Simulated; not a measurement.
Question: Species: Ac I. Configuration: [Rn] 6d1 7s1.5 7p0.5 (fractional occupations, a model configuration). All-electron calculation, Dirac Kohn-Sham, PBE, spin-unpolarised, spherical densities, finite nucleus; open shells are shared between the two j in proportion to 2j + 1; Fermi nuclear charge, rms radius 5.6697 fm. Program: a radial shooting solver on a logarithmic mesh with Libxc functionals.

Spin-orbit splittings of the eigenvalues, e(l+1/2) - e(l-1/2), with zeta = 2 splitting/(2l+1) and mean radii in bohr:

| shell | occ. | splitting (eV) | zeta (eV) | <r> j=l-1/2 | <r> j=l+1/2 |
|---|---|---|---|---|---|
| 2p | 6 | 3249 | 2166 | 0.04833 | 0.05815 |
| 3p | 6 | 741.9 | 494.6 | 0.1455 | 0.1632 |
| 3d | 10 | 153.1 | 61.24 | 0.1410 | 0.1463 |
| 4p | 6 | 190.0 | 126.7 | 0.3365 | 0.3724 |
| 4d | 10 | 35.24 | 14.10 | 0.3710 | 0.3819 |
| 4f | 14 | ? | ? | 0.3761 | 0.3817 |
| 5p | 6 | 42.61 | 28.41 | 0.7480 | 0.8280 |
| 5d | 10 | 6.171 | 2.468 | 0.9449 | 0.9745 |
| 6p | 6 | 6.711 | 4.474 | 1.808 | 2.045 |
| 6d | 1 | 0.3960 | 0.1584 | 3.375 | 3.571 |
| 7p | 0.5 | 0.5173 | 0.3449 | 5.610 | 6.441 |

Estimate the 4f splitting.

Answer: 8.875 eV (zeta = 2.536 eV).

Time and hardware: the calculation behind this needed 0.27 s on one thread (processor not recorded).
